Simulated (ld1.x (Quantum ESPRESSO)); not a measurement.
# tellurium: PAW pseudisation with PBE, scalar-relativistic reference atom.

ld1.x (Quantum ESPRESSO) 7.5 input, shortened:

```
&input
   title='Te', zed=52., rel=1, dft='PBE', iswitch=3,
   config='[Kr] 4d10 4f-2 5s2 5p4'
 /
 &inputp
   pseudotype=3, lpaw=.true., tm=.true., lloc=-1, rcloc=1.25,
   nlcc=.true., new_core_ps=.true., rcore=0.85,
   which_augfun='BESSEL', rmatch_augfun=0.85
 /
8
4S  1  0   2.00   0.00  1.10  1.20  0.0
5S  2  0   2.00   0.00  1.10  1.20  0.0
4P  2  1   6.00   0.00  1.05  1.35  0.0
5P  3  1   4.00   0.00  1.05  1.35  0.0
4D  3  2  10.00   0.00  1.40  1.80  0.0
4D  3  2   0.00   1.60  1.40  1.80  0.0
4F  4  3  -2.00   0.35  1.15  1.50  0.0
4F  4  3  -2.00   2.35  1.15  1.50  0.0
 &test
   configts(1)='4s2 4p6 4d10 5s2 5p4'
 /
```

Results:

```
Largest excitation error                  : -93 meV (all-electron minus pseudo) for 4s2 4p6 4d9 5s2 5p4, out of 7 test configurations
Lowest eigenvalue of the overlap operator : -0.91 (s channel); it is negative, so in a basis up to 400 Ry S is not positive definite and the file is unfit for use
```

The ghost test of this file was not conclusive. Its overlap operator is not positive definite in a basis up to 400 Ry (lowest eigenvalue s -0.91, p -0.20), so the file is unfit for use: the generalised eigenproblem breaks down once the basis is large enough, and its test numbers describe a broken file.

Generation and tests took about 2 s on one core of a shared server CPU.
